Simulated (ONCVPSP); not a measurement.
# Ra (Z = 88): ONCV pseudisation with PW91, scalar-relativistic reference atom.

| Quantity | Value |
| --- | --- |
| Element | radium |
| Generator | ONCVPSP 4.0.1 |
| Type | optimised norm-conserving Vanderbilt (ONCV) |
| Functional | PW91 |
| Relativity | scalar-relativistic |
| Frozen core | [Xe] 4f14 5d10 |
| Valence charge | 10 |
| Reference configuration | 6s2 6p6 7s1 (charge +1) |
| Partial waves | 6s+7s: rc 2.30 bohr, ncon 3, nbas 6, qcut 4 1/bohr, 2 projectors; 6p: rc 3.00 bohr, ncon 3, nbas 7, qcut 5.7 1/bohr, 2 projectors, debl 1.6 Ha; d scattering state at 0.04 Ha: rc 3.20 bohr, ncon 5, nbas 8, qcut 3.1 1/bohr, 2 projectors, debl 1.6 Ha; f scattering state at 0.14 Ha: rc 3.00 bohr, ncon 4, nbas 8, qcut 3.6 1/bohr, 2 projectors, debl 1.5 Ha |
| Local potential | polynomial inside 1.75 bohr (lpopt 5, dvloc0 -1 Ha) |
| Core correction | none |

In the d channel the program set the typed energies aside and used 0.050, 1.650 Ha. In the f channel the program set the typed energies aside and used -0.087, 1.413 Ha.

All-electron outer shells of the reference configuration (PW91, scalar-relativistic, ld1.x):

| shell | level (eV) | outermost node (bohr) | outermost maximum (bohr) |
| --- | --- | --- | --- |
| 6s | -40.72 | 0.86 | 1.51 |
| 6p | -22.25 | 0.98 | 1.84 |
| 7s | -7.73 | 1.98 | 3.80 |

Does the generator finish with these settings?

Yes, a potential is produced and its reference levels are reproduced.

Estimate the cutoffs (Ha) at which the residual kinetic energy of the hardest occupied pseudo-wave falls to 1 and 0.1 mHa per electron.

8.4 Ha and 12 Ha. The cutoffs count occupied waves only; projector 2 of the f channel, the hardest unoccupied one, needs 37 Ha at the loose tolerance.

Does the potential have ghost states?

Ghosts flagged at negative energy: s at -1.18 eV; GHOST(+) flagged for p at 73.6 eV. A true bound ghost makes a file unfit for plane-wave use.

Tests: 6s2 6p6 7s2; 6s2 6p6 7s0; 6s2 6p6 7s1.5; 6s2 6p6 7s0 7p1. Which has the largest error in its energy relative to the reference configuration, and how large is it?

6s2 6p6 7s0 7p1, with +1.6 meV (all-electron minus pseudo) on +3.07 eV.

The ONCVPSP run behind this took 8.4 s of wall time on one thread (processor not recorded).
